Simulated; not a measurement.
Species: F3+. Configuration: [He] 2s2 2p1 3d1 (not the ground configuration).

Method: scalar-relativistic Kohn-Sham, r2SCAN, spin-polarised, spherical densities, finite nucleus; open shells are filled with parallel spins first; meta-GGA in the generalised Kohn-Sham scheme; Fermi nuclear charge, rms radius 2.8976 fm; computed with a radial shooting solver on a logarithmic mesh with Libxc functionals.

Energy parts (hartree):
part                      energy
total                  -93.21645
kinetic                 93.24778
electron-nucleus      -206.17180
Hartree                 27.57092
exchange-correlation    -7.86335

Orbitals (lengths in bohr, moments of r in powers of bohr; r(90%) holds 90 % of the orbital's charge):
\begin{tabular}{lrrrrr}
orbital & occ. & eigenvalue (hartree) & <r^4> & <r^2> & r(90%) \\ \hline
1s up & 1 & -28.35132 & 0.004513 & 0.04159 & 0.314 \\
1s down & 1 & -28.28610 & 0.004436 & 0.04129 & 0.313 \\
2s up & 1 & -3.94369 & 1.201 & 0.8309 & 1.30 \\
2s down & 1 & -3.76530 & 1.261 & 0.8512 & 1.32 \\
2p up & 1 & -3.25076 & 1.126 & 0.7478 & 1.28 \\
2p down & 0 & -3.05717 & 1.184 & 0.7694 & 1.30 \\
3s up & 0 & -1.13968 & 59.95 & 6.364 & 3.45 \\
3p up & 0 & -0.97425 & 74.95 & 7.014 & 3.66 \\
3d up & 1 & -0.78589 & 76.27 & 6.722 & 3.70 \\
\end{tabular}

The highest occupied level is 3d up at -21.385 eV. The configuration is held as typed, so some empty levels lie below it. The spin density at the nucleus is -0.0670 e/bohr^3 (1s -0.8292, 2s 0.7622). The density falls to 0.001 e/bohr^3 at r = 3.57 bohr. Summed over all electrons, <r^2> = 9.234 bohr^2, which gives a Langevin (diamagnetic) susceptibility term of -7.31 x 10^-6 cm^3/mol.

Cost: the run behind this took 0.19 s (wall time) on one thread (processor not recorded).
